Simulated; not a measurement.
Saddle point of CH5ClGeO, closed shell (CH₅ClGeO ([CH3][O][GeH2][Cl]) → CH₄GeO ([CH2]1[O][GeH2]1) + HCl; bonds formed: Ge1–C4, Cl2–H5; bonds broken: Ge1–Cl2, C4–H5), PBE0-D4/def2-TZVP structure:

```xyz
9
angstrom
Ge -0.5391 -0.5938 0.6855
Cl 1.7867 0.7221 1.4377
O -1.2425 -0.5156 -0.9606
C -0.0553 0.3120 -1.0401
H 0.8719 0.5362 0.1543
H 0.1049 -1.9368 0.9788
H -1.3398 0.2053 1.6979
H -0.2831 1.3613 -1.2330
H 0.6964 -0.0906 -1.7206
```

Energies are electronic, without zero-point energy. Barriers and step energies count from the start structure reached by relaxing down the imaginary mode; all methods use the PBE0-D4 structures, on which another method's saddle can fall below an end. Computed with an electronic-structure code (basis: def2-TZVPP, with def2-QZVPP for the basis limit); correlated methods freeze the cores. Filled d shells of the heavier atoms are correlated. The def2 sets are not built for correlating such inner shells, so the correlated values are less sure here. B3LYP uses VWN-RPA correlation. Extrapolation: Hartree–Fock as exp(−7.88 √X), correlation as X^−2.97.

```tsv
method	barrier (kJ/mol)	step energy (kJ/mol)
SPW92	274.9	240.2
PBE-D4	288.9	235.7
BLYP-D4	308.6	242.6
r2SCAN-D4	310.3	254.1
B97M-V	327.2	259.4
PBE0-D4	?	257.1
B3LYP-D4	330.1	260.0
r2SCAN0-D4	?	268.4
BHLYP-D4	363.2	286.7
CAM-B3LYP-D4	342.9	269.2
wB97X-V	?	269.1
wB97M-V	333.7	263.2
B2PLYP	335.3	260.1
PBE-QIDH	334.6	268.7
RPA on PBE	331.4	248.4
HF	414.8	313.7
MP2	332.0	259.1
CCSD	352.7	266.3
CCSD(T)	337.7	257.4
```

Question: Fill in the withheld barriers. (Judge from chemistry; the value comes from the calculation.)

Answer: The calculation gives: PBE0-D4 316.3; wB97X-V 339.9; r2SCAN0-D4 329.4 kJ/mol. Each is the energy of the saddle less that of the start structure, by the same method.

For comparison, the barrier by CCSD(T) at an estimated basis limit (MP2 extrapolated from triple and quadruple zeta, plus CCSD(T) − MP2 in triple zeta) is 329.8 kJ/mol.

No T1 diagnostic of these runs exceeds 0.014.

Labels in which every atom is bracketed show which atoms are joined, not bond orders.

For scale, one of the runs: CCSD(T)/def2-TZVPP, 222 basis functions (an equivalent command: `dft run in.yaml --threads 4`). Hardware: 4 CPU threads, shared host. Wall time 2.2 min; peak host memory 3.5 GiB.
